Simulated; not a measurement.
**Molecular dynamics of Cl$_{2}$H$_{3}$NSi**

input.yaml

```yaml
crystal:
  periodic: [false, false, false]
  atoms:
    - { symbol: Si, position_ang: [-0.019418, -0.061553, -0.017533] }
    - { symbol: H, position_ang: [0.028496, -0.021701, 1.441594] }
    - { symbol: Cl, position_ang: [1.869867, 0.018236, -0.806483] }
    - { symbol: Cl, position_ang: [-0.999369, 1.654671, -0.613483] }
    - { symbol: "N", position_ang: [-0.731865, -1.505335, -0.53994] }
    - { symbol: H, position_ang: [-1.570305, -1.846512, -0.105288] }
    - { symbol: H, position_ang: [-0.643307, -1.820607, -1.488868] }
basis:
  gaussian: { orbitals: "6-31G*" }
hamiltonian:
  xc: { name: BHLYP }
md:
  timestep: 0.5
  n_steps: 150
  ensemble: nve
  temperature: 500.0
  initial_velocities: maxwell_boltzmann
  seed: 685542
  masses: [{ species: H, mass: 10.0 }]
```

Run as:

```bash
$ dft run input.yaml --threads 2 --pin off --max-ram 3072MiB --backend cpu --events-out ev --progress --plain --runs-dir out
```

It starts from a relaxed structure.

Output, in part (one step line in 2, the closing report, with atoms numbered from 0):

```
md step     0: t =     0.00 fs  T =   500.0 K  F+E_penalty+E_count = -34463.06512430 eV  E_kin = 0.323150 eV  conserved = -34462.74197430 eV  (23 SCF iters)
md step     2: t =     1.00 fs  T =   488.6 K  F+E_penalty+E_count = -34463.05773720 eV  E_kin = 0.315810 eV  conserved = -34462.74192690 eV  (23 SCF iters)
md step     4: t =     2.00 fs  T =   458.1 K  F+E_penalty+E_count = -34463.03790100 eV  E_kin = 0.296056 eV  conserved = -34462.74184504 eV  (24 SCF iters)
md step     6: t =     3.00 fs  T =   415.8 K  F+E_penalty+E_count = -34463.01050331 eV  E_kin = 0.268749 eV  conserved = -34462.74175455 eV  (24 SCF iters)
md step     8: t =     4.00 fs  T =   370.5 K  F+E_penalty+E_count = -34462.98110133 eV  E_kin = 0.239425 eV  conserved = -34462.74167595 eV  (23 SCF iters)
md step    10: t =     5.00 fs  T =   329.6 K  F+E_penalty+E_count = -34462.95462831 eV  E_kin = 0.213007 eV  conserved = -34462.74162108 eV  (23 SCF iters)
md step    12: t =     6.00 fs  T =   298.6 K  F+E_penalty+E_count = -34462.93456406 eV  E_kin = 0.192968 eV  conserved = -34462.74159594 eV  (24 SCF iters)
md step    14: t =     7.00 fs  T =   279.9 K  F+E_penalty+E_count = -34462.92252029 eV  E_kin = 0.180919 eV  conserved = -34462.74160145 eV  (24 SCF iters)
md step    16: t =     8.00 fs  T =   273.1 K  F+E_penalty+E_count = -34462.91815510 eV  E_kin = 0.176521 eV  conserved = -34462.74163456 eV  (24 SCF iters)
md step    18: t =     9.00 fs  T =   274.9 K  F+E_penalty+E_count = -34462.91935145 eV  E_kin = 0.177662 eV  conserved = -34462.74168966 eV  (24 SCF iters)
md step    20: t =    10.00 fs  T =   279.9 K  F+E_penalty+E_count = -34462.92263545 eV  E_kin = 0.180879 eV  conserved = -34462.74175657 eV  (24 SCF iters)
md step    22: t =    11.00 fs  T =   281.7 K  F+E_penalty+E_count = -34462.92385742 eV  E_kin = 0.182038 eV  conserved = -34462.74181970 eV  (23 SCF iters)
md step    24: t =    12.00 fs  T =   274.3 K  F+E_penalty+E_count = -34462.91915228 eV  E_kin = 0.177290 eV  conserved = -34462.74186221 eV  (24 SCF iters)
md step    26: t =    13.00 fs  T =   254.1 K  F+E_penalty+E_count = -34462.90609643 eV  E_kin = 0.164231 eV  conserved = -34462.74186515 eV  (24 SCF iters)
md step    28: t =    14.00 fs  T =   221.3 K  F+E_penalty+E_count = -34462.88481389 eV  E_kin = 0.142996 eV  conserved = -34462.74181783 eV  (24 SCF iters)
md step    30: t =    15.00 fs  T =   180.7 K  F+E_penalty+E_count = -34462.85852587 eV  E_kin = 0.116798 eV  conserved = -34462.74172792 eV  (23 SCF iters)
md step    32: t =    16.00 fs  T =   141.3 K  F+E_penalty+E_count = -34462.83298009 eV  E_kin = 0.091354 eV  conserved = -34462.74162592 eV  (22 SCF iters)
md step    34: t =    17.00 fs  T =   113.0 K  F+E_penalty+E_count = -34462.81456073 eV  E_kin = 0.073006 eV  conserved = -34462.74155434 eV  (24 SCF iters)
md step    36: t =    18.00 fs  T =   102.4 K  F+E_penalty+E_count = -34462.80769952 eV  E_kin = 0.066153 eV  conserved = -34462.74154670 eV  (23 SCF iters)
md step    38: t =    19.00 fs  T =   110.3 K  F+E_penalty+E_count = -34462.81290826 eV  E_kin = 0.071303 eV  conserved = -34462.74160495 eV  (24 SCF iters)
md step    40: t =    20.00 fs  T =   131.4 K  F+E_penalty+E_count = -34462.82660305 eV  E_kin = 0.084901 eV  conserved = -34462.74170168 eV  (22 SCF iters)
md step    42: t =    21.00 fs  T =   156.2 K  F+E_penalty+E_count = -34462.84276167 eV  E_kin = 0.100964 eV  conserved = -34462.74179796 eV  (26 SCF iters)
md step    44: t =    22.00 fs  T =   175.6 K  F+E_penalty+E_count = -34462.85535236 eV  E_kin = 0.113492 eV  conserved = -34462.74186084 eV  (24 SCF iters)
md step    46: t =    23.00 fs  T =   183.2 K  F+E_penalty+E_count = -34462.86030163 eV  E_kin = 0.118423 eV  conserved = -34462.74187828 eV  (24 SCF iters)
md step    48: t =    24.00 fs  T =   177.2 K  F+E_penalty+E_count = -34462.85638824 eV  E_kin = 0.114537 eV  conserved = -34462.74185146 eV  (24 SCF iters)
md step    50: t =    25.00 fs  T =   160.0 K  F+E_penalty+E_count = -34462.84519176 eV  E_kin = 0.103400 eV  conserved = -34462.74179152 eV  (23 SCF iters)
md step    52: t =    26.00 fs  T =   137.3 K  F+E_penalty+E_count = -34462.83044738 eV  E_kin = 0.088734 eV  conserved = -34462.74171321 eV  (23 SCF iters)
md step    54: t =    27.00 fs  T =   116.7 K  F+E_penalty+E_count = -34462.81708512 eV  E_kin = 0.075451 eV  conserved = -34462.74163387 eV  (23 SCF iters)
md step    56: t =    28.00 fs  T =   106.0 K  F+E_penalty+E_count = -34462.81008570 eV  E_kin = 0.068513 eV  conserved = -34462.74157267 eV  (24 SCF iters)
md step    58: t =    29.00 fs  T =   111.0 K  F+E_penalty+E_count = -34462.81327230 eV  E_kin = 0.071725 eV  conserved = -34462.74154683 eV  (24 SCF iters)
md step    60: t =    30.00 fs  T =   134.1 K  F+E_penalty+E_count = -34462.82824165 eV  E_kin = 0.086675 eV  conserved = -34462.74156671 eV  (24 SCF iters)
md step    62: t =    31.00 fs  T =   173.4 K  F+E_penalty+E_count = -34462.85371483 eV  E_kin = 0.112082 eV  conserved = -34462.74163273 eV  (23 SCF iters)
md step    64: t =    32.00 fs  T =   222.6 K  F+E_penalty+E_count = -34462.88557648 eV  E_kin = 0.143845 eV  conserved = -34462.74173101 eV  (24 SCF iters)
md step    66: t =    33.00 fs  T =   272.2 K  F+E_penalty+E_count = -34462.91776500 eV  E_kin = 0.175930 eV  conserved = -34462.74183504 eV  (23 SCF iters)
md step    68: t =    34.00 fs  T =   312.6 K  F+E_penalty+E_count = -34462.94394077 eV  E_kin = 0.202029 eV  conserved = -34462.74191150 eV  (24 SCF iters)
md step    70: t =    35.00 fs  T =   336.7 K  F+E_penalty+E_count = -34462.95955023 eV  E_kin = 0.217619 eV  conserved = -34462.74193125 eV  (23 SCF iters)
md step    72: t =    36.00 fs  T =   343.0 K  F+E_penalty+E_count = -34462.96357448 eV  E_kin = 0.221691 eV  conserved = -34462.74188366 eV  (24 SCF iters)
md step    74: t =    37.00 fs  T =   336.2 K  F+E_penalty+E_count = -34462.95908614 eV  E_kin = 0.217299 eV  conserved = -34462.74178758 eV  (23 SCF iters)
md step    76: t =    38.00 fs  T =   325.5 K  F+E_penalty+E_count = -34462.95202773 eV  E_kin = 0.210340 eV  conserved = -34462.74168787 eV  (23 SCF iters)
md step    78: t =    39.00 fs  T =   320.1 K  F+E_penalty+E_count = -34462.94851235 eV  E_kin = 0.206881 eV  conserved = -34462.74163113 eV  (23 SCF iters)
md step    80: t =    40.00 fs  T =   325.5 K  F+E_penalty+E_count = -34462.95200693 eV  E_kin = 0.210367 eV  conserved = -34462.74163975 eV  (24 SCF iters)
md step    82: t =    41.00 fs  T =   340.9 K  F+E_penalty+E_count = -34462.96201420 eV  E_kin = 0.220315 eV  conserved = -34462.74169908 eV  (23 SCF iters)
md step    84: t =    42.00 fs  T =   360.7 K  F+E_penalty+E_count = -34462.97488839 eV  E_kin = 0.233115 eV  conserved = -34462.74177305 eV  (24 SCF iters)
md step    86: t =    43.00 fs  T =   377.7 K  F+E_penalty+E_count = -34462.98594662 eV  E_kin = 0.244116 eV  conserved = -34462.74183012 eV  (23 SCF iters)
md step    88: t =    44.00 fs  T =   386.2 K  F+E_penalty+E_count = -34462.99142544 eV  E_kin = 0.249570 eV  conserved = -34462.74185586 eV  (23 SCF iters)
md step    90: t =    45.00 fs  T =   383.0 K  F+E_penalty+E_count = -34462.98941315 eV  E_kin = 0.247560 eV  conserved = -34462.74185314 eV  (23 SCF iters)
md step    92: t =    46.00 fs  T =   368.2 K  F+E_penalty+E_count = -34462.97981169 eV  E_kin = 0.237981 eV  conserved = -34462.74183037 eV  (23 SCF iters)
md step    94: t =    47.00 fs  T =   343.6 K  F+E_penalty+E_count = -34462.96386653 eV  E_kin = 0.222071 eV  conserved = -34462.74179551 eV  (23 SCF iters)
md step    96: t =    48.00 fs  T =   312.4 K  F+E_penalty+E_count = -34462.94368475 eV  E_kin = 0.201931 eV  conserved = -34462.74175325 eV  (23 SCF iters)
md step    98: t =    49.00 fs  T =   278.8 K  F+E_penalty+E_count = -34462.92186548 eV  E_kin = 0.180156 eV  conserved = -34462.74170927 eV  (22 SCF iters)
md step   100: t =    50.00 fs  T =   246.8 K  F+E_penalty+E_count = -34462.90116055 eV  E_kin = 0.159492 eV  conserved = -34462.74166891 eV  (22 SCF iters)
md step   102: t =    51.00 fs  T =   220.4 K  F+E_penalty+E_count = -34462.88408990 eV  E_kin = 0.142451 eV  conserved = -34462.74163896 eV  (23 SCF iters)
md step   104: t =    52.00 fs  T =   202.5 K  F+E_penalty+E_count = -34462.87250211 eV  E_kin = 0.130876 eV  conserved = -34462.74162629 eV  (23 SCF iters)
md step   106: t =    53.00 fs  T =   194.2 K  F+E_penalty+E_count = -34462.86715984 eV  E_kin = 0.125525 eV  conserved = -34462.74163523 eV  (23 SCF iters)
md step   108: t =    54.00 fs  T =   194.7 K  F+E_penalty+E_count = -34462.86747634 eV  E_kin = 0.125810 eV  conserved = -34462.74166632 eV  (24 SCF iters)
md step   110: t =    55.00 fs  T =   200.9 K  F+E_penalty+E_count = -34462.87152630 eV  E_kin = 0.129812 eV  conserved = -34462.74171402 eV  (23 SCF iters)
md step   112: t =    56.00 fs  T =   208.3 K  F+E_penalty+E_count = -34462.87642083 eV  E_kin = 0.134655 eV  conserved = -34462.74176585 eV  (24 SCF iters)
md step   114: t =    57.00 fs  T =   212.3 K  F+E_penalty+E_count = -34462.87904632 eV  E_kin = 0.137239 eV  conserved = -34462.74180753 eV  (23 SCF iters)
md step   116: t =    58.00 fs  T =   209.2 K  F+E_penalty+E_count = -34462.87700582 eV  E_kin = 0.135181 eV  conserved = -34462.74182469 eV  (23 SCF iters)
md step   118: t =    59.00 fs  T =   197.5 K  F+E_penalty+E_count = -34462.86945488 eV  E_kin = 0.127643 eV  conserved = -34462.74181142 eV  (23 SCF iters)
md step   120: t =    60.00 fs  T =   179.0 K  F+E_penalty+E_count = -34462.85742969 eV  E_kin = 0.115656 eV  conserved = -34462.74177401 eV  (23 SCF iters)
md step   122: t =    61.00 fs  T =   157.4 K  F+E_penalty+E_count = -34462.84344201 eV  E_kin = 0.101714 eV  conserved = -34462.74172809 eV  (23 SCF iters)
md step   124: t =    62.00 fs  T =   137.5 K  F+E_penalty+E_count = -34462.83053332 eV  E_kin = 0.088845 eV  conserved = -34462.74168869 eV  (23 SCF iters)
md step   126: t =    63.00 fs  T =   123.3 K  F+E_penalty+E_count = -34462.82136261 eV  E_kin = 0.079701 eV  conserved = -34462.74166146 eV  (23 SCF iters)
md step   128: t =    64.00 fs  T =   117.8 K  F+E_penalty+E_count = -34462.81780531 eV  E_kin = 0.076159 eV  conserved = -34462.74164601 eV  (23 SCF iters)
md step   130: t =    65.00 fs  T =   122.7 K  F+E_penalty+E_count = -34462.82093949 eV  E_kin = 0.079297 eV  conserved = -34462.74164269 eV  (23 SCF iters)
md step   132: t =    66.00 fs  T =   138.1 K  F+E_penalty+E_count = -34462.83089247 eV  E_kin = 0.089230 eV  conserved = -34462.74166207 eV  (22 SCF iters)
md step   134: t =    67.00 fs  T =   161.9 K  F+E_penalty+E_count = -34462.84635300 eV  E_kin = 0.104644 eV  conserved = -34462.74170875 eV  (22 SCF iters)
md step   136: t =    68.00 fs  T =   189.7 K  F+E_penalty+E_count = -34462.86435313 eV  E_kin = 0.122583 eV  conserved = -34462.74177058 eV  (22 SCF iters)
md step   138: t =    69.00 fs  T =   215.3 K  F+E_penalty+E_count = -34462.88099913 eV  E_kin = 0.139177 eV  conserved = -34462.74182212 eV  (23 SCF iters)
md step   140: t =    70.00 fs  T =   233.9 K  F+E_penalty+E_count = -34462.89301497 eV  E_kin = 0.151175 eV  conserved = -34462.74183987 eV  (23 SCF iters)
md step   142: t =    71.00 fs  T =   243.4 K  F+E_penalty+E_count = -34462.89915010 eV  E_kin = 0.157332 eV  conserved = -34462.74181768 eV  (24 SCF iters)
md step   144: t =    72.00 fs  T =   245.7 K  F+E_penalty+E_count = -34462.90056384 eV  E_kin = 0.158794 eV  conserved = -34462.74176950 eV  (23 SCF iters)
md step   146: t =    73.00 fs  T =   245.0 K  F+E_penalty+E_count = -34462.90006163 eV  E_kin = 0.158345 eV  conserved = -34462.74171690 eV  (23 SCF iters)
md step   148: t =    74.00 fs  T =   246.1 K  F+E_penalty+E_count = -34462.90075771 eV  E_kin = 0.159078 eV  conserved = -34462.74167986 eV  (23 SCF iters)
md step   150: t =    75.00 fs  T =   252.5 K  F+E_penalty+E_count = -34462.90487298 eV  E_kin = 0.163205 eV  conserved = -34462.74166808 eV  (24 SCF iters)
Total energy: -34462.90502917 eV, -1266.4884000261 hartree
Atom 0 at    -0.004417    -0.067247     0.008699 Å, force     0.804203     0.961628    -0.589133 eV/Å
Atom 1 at     0.195047    -0.031908     1.437021 Å, force    -0.397954     0.020045     0.426372 eV/Å
Atom 2 at     1.876270     0.009435    -0.771086 Å, force     0.365008     0.164799    -0.236065 eV/Å
Atom 3 at    -1.052151     1.597279    -0.640456 Å, force     0.090247     0.023331     0.256877 eV/Å
Atom 4 at    -0.680229    -1.475246    -0.556853 Å, force    -2.378949    -1.710228    -0.307518 eV/Å
Atom 5 at    -1.603152    -1.682571    -0.127583 Å, force     1.134749     0.027487    -0.491728 eV/Å
Atom 6 at    -0.727055    -1.765843    -1.541847 Å, force     0.382696     0.512938     0.941196 eV/Å
Dipole moment:    -0.446190    -0.421246     0.087335 e Å
```

The run went to its last step. The conserved energy stayed within 0.062 meV per atom of its start (net change 0.044 meV per atom), so the integration is sound. Over the second half the temperature averaged 0.49 of the 500 K drawn at the start: a run that starts near a minimum puts about half its kinetic energy into the potential. A run of 0.075 ps of so small a system gives no equilibrium averages.

The same pairs are bonded in the first frame and the last. Pairs count as bonded within 1.25 times the sum of covalent radii (0.12 Å more for H–H).

Last frame:

```xyz
7
Properties=species:S:1:pos:R:3
Si -0.004 -0.067 0.009
H 0.195 -0.032 1.437
Cl 1.876 0.009 -0.771
Cl -1.052 1.597 -0.640
N -0.680 -1.475 -0.557
H -1.603 -1.683 -0.128
H -0.727 -1.766 -1.542
```

Time of the run: 3.7 min on 2 threads of Arm Neoverse V2, with other jobs on the host, peak memory 0.16 GiB.
